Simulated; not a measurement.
The gradient vanishes at this geometry of [Si(Me)2]+.

```xyz
9

Si    -0.4106     0.1845     0.8286
C      0.5967     1.4756     0.0106
H      0.4364     2.4760     0.4128
H      0.4043     1.4555    -1.0692
H      1.6511     1.2004     0.1686
C     -0.6290    -1.4607     0.0564
H      0.3166    -1.7765    -0.4009
H     -1.3668    -1.3337    -0.7513
H     -0.9988    -2.2211     0.7444
```
Charge +1, spin multiplicity 2.

### Question
Minimum or saddle, according to r2SCAN/def2-TZVP, unrestricted as run?

### Answer
Minimum. Modes (cm⁻¹): 60, 65, 212, 564, 587, 667, 676, 801, 860, 1221, 1244, 1367, 1383, 1397, 1412, 2988, 2995, 3070, 3072, 3146, 3147. No other multiplicity that converged ends lower. At this point <S²> = 0.75.
